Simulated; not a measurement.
Consider the ligand exchange at the Si–N bond: `OBN[SiH3]` + `CCN` → `CCN[SiH3]` + `NBO`.

Gas-phase electronic energies from the program, PBE0-D4/def2-TZVP geometries. CBS: MP2 limit from def2 TZ/QZ plus the TZ coupled-cluster correction, frozen cores. This one scheme is used for every species. DFT in def2-TZVPP. HSE06 is defined as in plane-wave codes. One conformer a species, not always the lowest.

`OBN[SiH3]`:

```xyz
10

O     0.497    0.813   -1.532
B    -0.444    1.108   -0.583
N    -0.558    0.224    0.510
Si    0.396   -1.212    0.759
H     0.528    1.446   -2.248
H    -1.145    2.079   -0.678
H    -1.251    0.445    1.205
H     1.841   -0.896    0.884
H     0.217   -2.187   -0.346
H    -0.081   -1.821    2.029
```

`CCN`:

Z-matrix (Å, degrees):
```
C
C 1 1.521
H 1 1.094 2 110.9
H 1 1.094 2 111.5 3 120.1
H 1 1.094 2 110.9 3 -119.7
N 2 1.454 1 115.8 3 59.8
H 2 1.095 1 109.6 3 -178.0
H 2 1.095 1 109.6 3 -62.3
H 6 1.013 2 110.3 1 -58.7
H 6 1.013 2 110.3 1 58.7
```

`CCN[SiH3]`:

Cartesian coordinates in Å:
```
C -0.776 0.248 -1.788
C -0.421 0.609 -0.359
N 0.616 -0.251 0.176
Si 0.762 -0.641 1.839
H -1.116 -0.788 -1.850
H -1.564 0.900 -2.173
H 0.094 0.357 -2.443
H -1.308 0.498 0.275
H -0.142 1.672 -0.308
H 1.451 -0.268 -0.390
H 1.848 -1.647 1.967
H -0.534 -1.197 2.313
H 1.090 0.507 2.741
```

`NBO`:

Cartesian coordinates in Å:
```
N -0.201 -0.396 0.972
B -0.171 0.162 -0.309
O 1.033 0.262 -0.956
H 0.626 -0.728 1.438
H -1.048 -0.498 1.499
H -1.191 0.543 -0.819
H 0.951 0.656 -1.824
```

```json
{"level": "r2SCAN-D4", "ΔE (kJ/mol)": "-1.0"}
{"level": "ωB97X-V", "ΔE (kJ/mol)": "-0.7"}
{"level": "ωB97M-V", "ΔE (kJ/mol)": "-0.9"}
{"level": "PBE", "ΔE (kJ/mol)": "-2.4"}
{"level": "BLYP", "ΔE (kJ/mol)": "-2.4"}
{"level": "HSE06", "ΔE (kJ/mol)": "-1.8"}
{"level": "MP2/def2-TZVPP", "ΔE (kJ/mol)": "-0.4"}
{"level": "HF/def2-QZVPP", "ΔE (kJ/mol)": "1.4"}
```

(1) What does CCSD(T)/CBS give? (Estimate.)

Largest T1 diagnostic among the species: 0.012.

## Answers

(1) Computed: +0.9 kJ/mol. The listed levels differ from it by -1.9, -1.6, -1.8, -3.3, -3.3, -2.7, -1.3, 0.5 kJ/mol.

Leaving LDA and LC-ωPBE aside and taking each functional with its dispersion term where it has one, the values, not all of them listed here, spread over 3.1 kJ/mol, from CAM-B3LYP-D4 to B97M-V. LDA lies −3.5 kJ/mol from PBE without D4.

CCSD(T)/CBS has its own doubt, a few kJ/mol and more with outer-core shells, so smaller differences from it don't rank the levels.

Wall-clock times of runs on species here (7 to 13 atoms): PBE0-D4/def2-TZVPP single point (4 runs), 1.2 to 10 s each; CAM-B3LYP-D4/def2-TZVPP single point (4 runs), 1.4 to 11 s each; B97M-V/def2-TZVPP single point (4 runs), 3.3 to 21 s each; wB97M-V/def2-TZVPP single point (4 runs), 4.1 to 24 s each; MP2/def2-QZVPP single point (3 runs), 8.5 to 50 s each; PBE0-D4/def2-TZVP vibrational analysis (4 runs), 47 s to 5 min each. They ran on 2 to 4 threads of AMD EPYC or Intel Xeon 6975P-C (where recorded). Some hosts were shared with other jobs. The program was a development build.
